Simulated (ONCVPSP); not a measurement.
Building the ONCV potential for Fm (Z = 100) (PBE, scalar-relativistic).

```
Element                 : fermium
Generator               : ONCVPSP 4.0.1
Type                    : optimised norm-conserving Vanderbilt (ONCV)
Functional              : PBE
Relativity              : scalar-relativistic
Frozen core             : [Xe] 4f14 5d10
Valence charge          : 22
Reference configuration : 5f12 6s2 6p6 6d1 7s1
Partial waves           : 6s+7s: rc 1.85 bohr, ncon 4, nbas 8, qcut 5.1 1/bohr, 2 projectors; 6p: rc 1.60 bohr, ncon 5, nbas 8, qcut 5 1/bohr, 2 projectors, debl 0.5 Ha; 6d: rc 4.00 bohr, ncon 3, nbas 7, qcut 4.4 1/bohr, 3 projectors, debl 1.1 Ha; 5f: rc 1.50 bohr, ncon 4, nbas 8, qcut 10.3 1/bohr, 1 projector
Local potential         : polynomial inside 1.05 bohr (lpopt 4, dvloc0 0 Ha)
Core correction         : polynomial model core, fcfact 0.35
```

In the p channel the program set the typed energies aside and used -0.920, 0.250 Ha.

All-electron outer shells of the reference configuration (PBE, scalar-relativistic, ld1.x):

| shell | level (eV) | outermost node (bohr) | outermost maximum (bohr) |
| --- | --- | --- | --- |
| 5d | -136.65 | 0.37 | 0.68 |
| 6s | -60.18 | 0.66 | 1.14 |
| 6p | -25.05 | 0.76 | 1.39 |
| 5f | -5.11 | 0.37 | 0.82 |
| 7s | -4.26 | 1.50 | 3.18 |
| 6d | -0.72 | 0.91 | 2.45 |

What the tests gave:

| Item | Value |
| --- | --- |
| Cutoffs needed | 57 Ha and 72 Ha (the cutoffs (Ha) at which the residual kinetic energy of the hardest occupied pseudo-wave falls to 1 and 0.1 mHa per electron) |
| Ghost test | ghosts flagged at negative energy: s at -35.4 eV; GHOST(+) flagged for d at 27.1 eV, p at 107.8 eV; a true bound ghost makes a file unfit for plane-wave use |
| Configuration tests | 2 of 4 tests not solved or not reliable |
| rms error of d²Exc/dni dnj | 3.04 mHa without and 1.10 mHa with the model core |

Generation and tests took about 9.2 s on one core of a shared server CPU.
